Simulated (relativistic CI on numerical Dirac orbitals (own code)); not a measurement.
Radial Dirac CI calculation of As³⁺.

Command:

```sh
python run_levels.py task.json out
```

Input:

```
atom As  Z=33  charge=3  electrons=30
nucleus A=75  rms_radius_fm=4.0968
hamiltonian dirac-coulomb  breit=on  qed=on  c_scale=1
orbitals kli  potential=per-configuration
slater_scale 1
correlation none
mixing on
grid step=0.0125 r_max=37.3
scf mixing=0.4 start=bare max_iterations=150 tolerance=0.0001 node_fill=0.05
configurations
  [Ar] 3d10 4s2
end
```

Output:

```
SCF 1: [Ar] 3d10 4s2
 iter      energy (Ha)   residual   last orbital (Ha)
    1     -2012.414363   9.45e+00    -34.44247
    2     -2182.888671   5.87e+00    -17.60450
    3     -2191.618092   4.00e+00     -1.95165
    4     -2180.473662   4.41e+00     -1.84408
    5     -2239.583635   2.40e+00     -1.80708
    6     -2256.182566   6.65e-01     -1.78514
    7     -2256.280367   6.40e-01     -1.79009
    8     -2257.469209   1.00e-01     -1.81684
    9     -2257.450938   1.34e-01     -1.80945
   10     -2257.478815   2.48e-02     -1.78565
   11     -2257.478734   1.34e-02     -1.77842
   12     -2257.479064   4.34e-03     -1.76456
   13     -2257.479014   2.24e-03     -1.76293
   14     -2257.478885   1.13e-04     -1.76239
   15     -2257.478885   9.91e-05     -1.76238
orbital energies (Ha): 2p1/2 -50.1168  2p3/2 -48.7764  3s -8.4803  3p1/2 -6.5141  3p3/2 -6.3309  3d3/2 -2.9631  3d5/2 -2.9363  4s -1.7624
configuration averages (Ha): Dirac-Coulomb, Breit, QED
  4s2                          -2257.478885    1.054684    0.709704
levels: no., configuration, term, J, E (cm-1), weight
   1 4s2                    1S   0                0.0  1.00
lowest total energy -2255.714497 Ha
end: converged
```

Against the reference input this run has: start potential bare, SCF tolerance 0.0001. The reference run ends at -2255.714493 Ha with Breit and QED terms.
